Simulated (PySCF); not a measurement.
# Nuclear quadrupole coupling in `CO[SiH2]CC(=C=O)S[SiH3]`

Compound: C4H10O2SSi2.
Geometry (GFN2-xTB, Å), atoms numbered from 1 in this order:
```xyz
19
C4H10O2SSi2 angstrom
C     -1.9169   -1.2468   -1.0900
O     -1.0939   -0.4281   -0.3117
Si    -1.4119    1.0769    0.2107
C      0.1661    1.5162    1.1753
C      1.4075    1.2386    0.3905
C      1.8190    1.7541   -0.7240
O      2.2692    2.1677   -1.7203
S      2.5988    0.0194    0.9623
Si     1.6971   -1.8020    0.2388
H     -2.1160   -0.7856   -2.0597
H     -1.4031   -2.1969   -1.2397
H     -2.8699   -1.4262   -0.5877
H     -2.5909    1.1004    1.0818
H     -1.6205    1.9877   -0.9190
H      0.2280    0.9501    2.1034
H      0.1300    2.5707    1.4523
H      2.7712   -2.7626    0.4460
H      1.3892   -1.6045   -1.1685
H      0.5370   -2.1196    1.0579
```

Field gradients from the PBE0/pcSseg-1 density (PySCF, non-relativistic), principal values in atomic units, ordered |Vxx| ≤ |Vyy| ≤ |Vzz|:

```
atom      Vxx      Vyy      Vzz
  O2  -0.4803  -1.2380   1.7183
  O7   0.4031   0.7280  -1.1311
  S8   0.0010   2.4031  -2.4041
```

Q: Find the asymmetry η = (Vxx − Vyy)/Vzz and the couplings χ = eQV/h (234.96 MHz × Q in barn × V in au), with Q(17O) = −0.0256 b, Q(33S) = −0.0678 b.

A: 
```json
{"atom": "O2", "environment": "silyl ether oxygen", "nucleus": "17O", "η": "0.44", "χzz (MHz)": "-10.34", "χxx (MHz)": "2.89", "χyy (MHz)": "7.45"}
{"atom": "O7", "environment": "oxygen bonded to C", "nucleus": "17O", "η": "0.29", "χzz (MHz)": "6.80", "χxx (MHz)": "-2.42", "χyy (MHz)": "-4.38"}
{"atom": "S8", "environment": "sulfur bonded to C and Si", "nucleus": "33S", "η": "1.00", "χzz (MHz)": "38.30", "χxx (MHz)": "-0.02", "χyy (MHz)": "-38.28"}
```

At S8 η is above 0.9: Vyy and Vzz are nearly equal in size and opposite in sign, so a small change could swap them and flip the sign of χzz. The tensor is traceless: Vxx + Vyy + Vzz = 0.

Q: What is Vzz at S8 in SI units (1 au = 9.71736 × 10²¹ V/m²)?

A: -2.4041 au = -23.361 × 10²¹ V/m².

Were the hydrogens deuterons (Q(2H) = 0.00286 b), χzz would run from 105 kHz (H14 and H13) to 209 kHz (H16 and H15).

Geometry: GFN2-xTB, one conformer, isolated molecule. GFN2-xTB bond lengths can be off by several hundredths of an ångström, more for odd bonds, and the gradients follow them. The small basis limits the accuracy of the gradients.

Run time: the PBE0/pcSseg-1 NMR shielding run behind this (19 atoms in its input) took 1.7 min of wall time on one thread of Arm Neoverse N1, with a peak memory of 1.1 GiB. The host was shared with other jobs, which can slow a run.
